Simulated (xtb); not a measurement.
HBr, charge -2, singlet, at the geometry of the source list (a state made from the parent by changing its charge); GFN2-xTB run with xtb.

xtb was given this input:
```
$ xtb mol.xyz --gfn 2 --chrg -2 --uhf 0 --json

# file mol.xyz
2

Br     0.70040000     0.00000000     0.00000000
H     -0.70040000     0.00000000     0.00000000
```

It wrote (shortened):

```
   ID    Z sym.   atoms
    1   35 Br     1
    2    1 H      2

           -------------------------------------------------
          |                Calculation Setup                |
           -------------------------------------------------

           -------------------------------------------------
          |                 G F N 2 - x T B                 |
           -------------------------------------------------

          ...................................................
          :                      SETUP                      :
          :.................................................:
          :  # basis functions                  11          :
          :  # atomic orbitals                  10          :
          :  # shells                            4          :
          :  # electrons                        10          :
          :  max. iterations                   250          :
          :  Hamiltonian                  GFN2-xTB          :
          :  restarted?                      false          :
          :  GBSA solvation                  false          :
          :  PC potential                    false          :
          :  electronic temp.          300.0000000     K    :
          :  accuracy                    1.0000000          :
          :  -> integral cutoff          0.2500000E+02      :
          :  -> integral neglect         0.1000000E-07      :
          :  -> SCF convergence          0.1000000E-05 Eh   :
          :  -> wf. convergence          0.1000000E-03 e    :
          :  Broyden damping             0.4000000          :
          :  net charge                         -2          :
          :  unpaired electrons                  0          :
          ...................................................

 iter      E             dE          RMSdq      gap      omega  full diag
   1     -4.2831663 -0.428317E+01  0.128E+01    6.73       0.0  T
   2     -4.2974282 -0.142619E-01  0.915E+00    6.14       1.0  T
   3     -4.3159196 -0.184915E-01  0.427E+00    5.25       1.0  T
   4     -4.3222870 -0.636733E-02  0.251E+00    5.17       1.0  T
   5     -4.3235421 -0.125515E-02  0.102E+00    5.45       1.0  T
   6     -4.3240162 -0.474069E-03  0.112E-01    5.50       1.0  T
   7     -4.3240167 -0.511063E-06  0.963E-02    5.50       1.0  T
   8     -4.3240180 -0.124855E-05  0.328E-03    5.49      21.5  T
   9     -4.3240180 -0.124096E-08  0.668E-04    5.49     105.9  T
  10     -4.3240180 -0.651914E-10  0.158E-04    5.49     447.6  T

   *** convergence criteria satisfied after 10 iterations ***

         :::::::::::::::::::::::::::::::::::::::::::::::::::::
         ::                     SUMMARY                     ::
         :::::::::::::::::::::::::::::::::::::::::::::::::::::
         :: total energy              -4.314710790538 Eh    ::
         :: gradient norm              0.565733341641 Eh/a0 ::
         :: HOMO-LUMO gap              5.485886577739 eV    ::
         ::.................................................::
         :: SCC energy                -4.324017954425 Eh    ::
         :: -> isotropic ES            0.650471235131 Eh    ::
         :: -> anisotropic ES         -0.035878596397 Eh    ::
         :: -> anisotropic XC         -0.099821388049 Eh    ::
         :: -> dispersion             -0.003037099678 Eh    ::
         :: repulsion energy           0.009307163887 Eh    ::
         :: add. restraining           0.000000000000 Eh    ::
         :: total charge              -2.000000000000 e     ::
         :::::::::::::::::::::::::::::::::::::::::::::::::::::

           -------------------------------------------------
          |                Property Printout                |
           -------------------------------------------------

    * Orbital Energies and Occupations

         #    Occupation            Energy/Eh            Energy/eV
      -------------------------------------------------------------
         1        2.0000           -0.2939990              -8.0001
         2        2.0000            0.1020748               2.7776
         3        2.0000            0.2116943               5.7605
         4        2.0000            0.2116943               5.7605
         5        2.0000            0.4223675              11.4932 (HOMO)
         6                          0.6239701              16.9791 (LUMO)
         7                          0.6239701              16.9791
         8                          0.6444150              17.5354
         9                          0.6444150              17.5354
        10                          1.3334414              36.2848
      -------------------------------------------------------------
                  HL-Gap            0.2016026 Eh            5.4859 eV
             Fermi-level            0.5231688 Eh           14.2361 eV

     #   Z          covCN         q      C6AA      α(0)
     1  35 Br       0.872    -1.372   227.751    24.332
     2   1 H        0.872    -0.628   368.017    30.039

 Mol. C6AA /au·bohr⁶  :       1174.598923
 Mol. C8AA /au·bohr⁸  :      34851.897661
 Mol. α(0) /au        :         54.371069

Wiberg/Mayer (AO) data.
largest (>0.10) Wiberg bond orders for each atom

 ---------------------------------------------------------------------------
     #   Z sym  total        # sym  WBO       # sym  WBO       # sym  WBO
 ---------------------------------------------------------------------------
     1  35 Br   0.605 --     2 H    0.605
     2   1 H    0.605 --     1 Br   0.605
 ---------------------------------------------------------------------------

Topologies differ in total number of bonds
Writing topology from bond orders to xtbtopo.mol

molecular dipole:
                 x           y           z       tot (Debye)
 q only:       -0.984       0.000       0.000
   full:       -3.800      -0.000       0.000       9.659
molecular quadrupole (traceless):
                xx          xy          yy          xz          yz          zz
 q only:       -3.504       0.000       1.752       0.000       0.000       1.752
  q+dip:      -12.442      -0.000       6.221       0.000       0.000       6.221
   full:      -11.944      -0.000       5.972       0.000       0.000       5.972

           -------------------------------------------------
          | TOTAL ENERGY               -4.314710790538 Eh   |
          | GRADIENT NORM               0.565733341641 Eh/α |
          | HOMO-LUMO GAP               5.485886577739 eV   |
           -------------------------------------------------

normal termination of xtb
```
